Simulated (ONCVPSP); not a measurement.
# Before and after: ONCV potential for uranium

```
Element                 : uranium (U)
Generator               : ONCVPSP 4.0.1
Type                    : optimised norm-conserving Vanderbilt (ONCV)
Functional              : LDA (Perdew-Zunger)
Relativity              : scalar-relativistic
Frozen core             : [Xe] 4f14 5d10
Valence charge          : 14
Reference configuration : 5f3 6s2 6p6 6d1 7s1.5 (charge +0.5)
Partial waves           : 6s+7s: rc 2.30 bohr, ncon 4, nbas 8, qcut 5.5 1/bohr, 3 projectors, debl 0.8 Ha; 6p: rc 1.85 bohr, ncon 3, nbas 7, qcut 5.3 1/bohr, 2 projectors, debl 0.8 Ha; 6d: rc 4.00 bohr, ncon 4, nbas 9, qcut 4.6 1/bohr, 3 projectors, debl 1.8 Ha; 5f: rc 1.40 bohr, ncon 3, nbas 7, qcut 7.5 1/bohr, local
Local potential         : the f channel
Core correction         : Teter function fitted to the true core (icmod 2), fcfact 0.2
```

In the p channel the program set the typed energies aside and used -0.967, 0.250 Ha.

All-electron outer shells of the reference configuration (LDA (Perdew-Zunger), scalar-relativistic, ld1.x):

```tsv
shell	level (eV)	outermost node (bohr)	outermost maximum (bohr)
5d	-101.93	0.43	0.80
6s	-51.03	0.78	1.35
6p	-26.31	0.89	1.61
7s	-6.91	1.75	3.37
5f	-6.41	0.44	1.07
6d	-5.18	1.07	2.41
```

Change: reference 5f3 6s2 6p6 6d1; wave 6s+7s: rc 2.30 bohr, ncon 4, nbas 8, qcut 5.5 1/bohr, 3 projectors, debl 0.8 Ha becomes 6s: rc 2.30 bohr, ncon 4, nbas 8, qcut 5.5 1/bohr, 3 projectors, debl 0.8 Ha. In the s channel the program set the typed energies aside and used -2.252, 0.050, 0.850 Ha. In the p channel the program set the typed energies aside and used -1.341, 0.250 Ha.

Cutoffs: the cutoffs (Ha) at which the residual kinetic energy of the hardest occupied pseudo-wave falls to 1 and 0.1 mHa per electron; they do not see the model core or the augmentation charge, which bear on the density cutoff. Errors are all-electron minus pseudo energies relative to the spin-unpolarised reference configuration.

Task: What does the change do?

Result: The number of tests with a reliable result goes from 4 to 3; the range in which the s phases agree narrows (upper end at the end of the scan → 3.2); neither file shows a bound ghost.

| quantity | base | changed |
| --- | --- | --- |
| bound ghosts | none | none |
| GHOST(+) flags under 300 eV | p at 63.1 eV, s at 87.5 eV, d at 158.4 eV | p at 63.2 eV, s at 88.3 eV, d at 135.7 eV |
| tests with a reliable result | 4 of 4 | 3 of 4 |
| s: phases at 2.33 bohr within 0.05 rad from the reference energy up to (Ha; the scan ends near 5) | to the end of the scan | 3.2 |
| p: phases at 1.88 bohr within 0.05 rad from the reference energy up to (Ha; the scan ends near 5) | 2.2 | 2.1 |
| d: phases at 4.07 bohr within 0.05 rad from the reference energy up to (Ha; the scan ends near 5) | 4.7 | 4.3 |
| f: phases at 1.42 bohr within 0.05 rad from the reference energy up to (Ha; the scan ends near 5) | 2.3 | 1.9 |
| rms error of d²Exc/dni dnj with the model core, mHa | 1.62 | 2.09 |

The phases are scanned on a grid, which can step over a narrow ghost, so a range of agreement may be shorter than given.

Run times: of two timed runs behind this, the shorter took 4.8 s of wall time and the longer 5 s, on one thread (processor not recorded).
